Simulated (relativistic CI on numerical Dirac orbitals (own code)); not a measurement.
Calculated at this level of theory: Dirac-Coulomb-Breit CI, KLI orbitals optimised for each configuration, model QED, unscaled Slater integrals (own radial code, finite nucleus).

The strongest absorption lines from the ground level of an ion, among the configurations computed and to levels below about 503 eV (vacuum wavelength in Å, gf): 24.879 (6.2), 24.917 (0.16), 25.123 (0.21), 25.349 (0.13), 25.374 (2.7), 25.557 (0.085), 25.627 (1.4), 25.936 (0.057).

Problem. Which ion is it?
A. Cn LXII
B. Ts LXIX
C. Cn LXIV
D. No LIV

Solution. C. Cn LXIV has 49 electrons and the ground level 4s2 4p6 4d10 4f3 4I°_9/2; the strongest line goes to 4s2 4p6 4d9 4f4 4K_11/2. The pattern of lines fixes the number of electrons, and along that sequence the line energies rise steadily with the charge (about as its square where n changes within one kind of shell, about linearly where n is kept but much faster in heavy ions where fine structure, which grows about as Z⁴, sets the gap, and irregularly where shells cross), which fixes Z. Configurations outside the model, such as inner-shell arrays, can give stronger lines. At this charge energies of transitions that change n are usually good to better than 1 %, and those within a shell (Δn = 0) to a few per cent.

LS names give the leading component of a level, which can be under half, so a name can repeat, a term be missing and a line seem to break the LS rules.

The run behind this took 3.1 s on one thread (processor not recorded).
